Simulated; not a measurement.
Candidate structures and what became of them. SiFCl3. Multiplicity 1 throughout.

Method: B3LYP (VWN5)/def2-TZVP, restricted.

```json
[
 {"": "A", "start": "square pyramidal with the centre at the apex", "first stationary point": "minimum", "final structure": "same bonds, tetrahedral", "point group": "C3v", "ΔE (kcal/mol)": "0.0"},
 {"": "B", "start": "square pyramidal with the centre at the apex", "first stationary point": "minimum", "final structure": "same bonds, tetrahedral", "point group": "C3v", "ΔE (kcal/mol)": "0.0"},
 {"": "C", "start": "square planar, trans Cl/Cl, Cl/F", "first stationary point": "first-order saddle (C2v; square planar, trans Cl/Cl, Cl/F; against the end: Cl–Si 2.09 against 2.03 Å; sorted bond angles differing by up to 72°)", "final structure": "same bonds, tetrahedral", "point group": "C3v", "ΔE (kcal/mol)": "0.0"},
 {"": "D", "start": "tetrahedral", "first stationary point": "minimum", "final structure": "same bonds, tetrahedral", "point group": "C3v", "ΔE (kcal/mol)": "0.0"},
 {"": "E", "start": "square planar, trans Cl/Cl, Cl/F", "first stationary point": "first-order saddle (C2v; square planar, trans Cl/Cl, Cl/F; against the end: Cl–Si 2.09 against 2.03 Å; sorted bond angles differing by up to 72°)", "final structure": "same bonds, tetrahedral", "point group": "C3v", "ΔE (kcal/mol)": "0.0"},
 {"": "F", "start": "seesaw, trans Cl/F", "first stationary point": "minimum", "final structure": "same bonds, tetrahedral", "point group": "C3v", "ΔE (kcal/mol)": "0.0"},
 {"": "G", "start": "trigonal monopyramidal, Cl at the apex", "first stationary point": "minimum", "final structure": "same bonds, tetrahedral", "point group": "C3v", "ΔE (kcal/mol)": "0.0"}
]
```

A symmetric start tends to keep its symmetry and may stop on a saddle point; such points were followed down their imaginary modes. ΔE is the electronic energy of the final structure above the lowest one found. Bonds are judged by distance (1.2 times the sum of covalent radii, 1.32 for bridging hydrogen, 1.5 where pieces are held stiffly; atoms across a flat four-ring of two O, N, S or halogen bridges, and doubly bridged s-block atoms, are not joined). A few starts can't show that the lowest structure is among them.
